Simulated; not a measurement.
A geometry optimisation was started from the structure below. Al2H2O3, drawn as [OH][Al]1[O][AlH][O]1.

```xyz
7

O     -2.3197     0.0508    -0.6910
Al    -0.6535    -0.6941    -0.5090
Al     1.7043    -0.0888     0.4849
O      0.9861    -0.2466    -1.1969
O      0.3235    -1.2022     0.9570
H     -2.2376     0.9432    -0.2698
H      2.1968     1.2377     1.2248
```
Charge 0, spin multiplicity 1.

Level of theory: B3LYP (VWN5)/def2-TZVP, restricted as run.

After 13 energy evaluations the energy has fallen by 43.6 kcal/mol and the intended bonds are there. The end point (Cs): first-order saddle, 304i cm⁻¹. The lowest imaginary mode moves mainly H6. The symmetry of the start probably held the run here.
Pushed off the saddle, the structure relaxes by a further 1.82 kcal/mol and now the bonds are those of the previous point (now against before: sorted bond angles differing by up to 10°; H–O–Al–O torsions 0/180° against 93°). The end point (Cs): minimum.

Final geometry:
```xyz
7

O     -2.2993    -0.1807    -0.5297
Al    -0.6714    -0.0719    -0.1224
Al     1.6299     0.0535     0.5122
O      0.7433     0.5920    -0.8865
O      0.2107    -0.6092     1.2715
H     -2.6948     0.1535    -1.3355
H      3.1315     0.1356     0.9276
```

Bonds are judged by distance (1.2 times the sum of covalent radii, 1.32 for bridging hydrogen, 1.5 where pieces are held stiffly; atoms across a flat four-ring of two O, N, S or halogen bridges, and doubly bridged s-block atoms, are not joined).
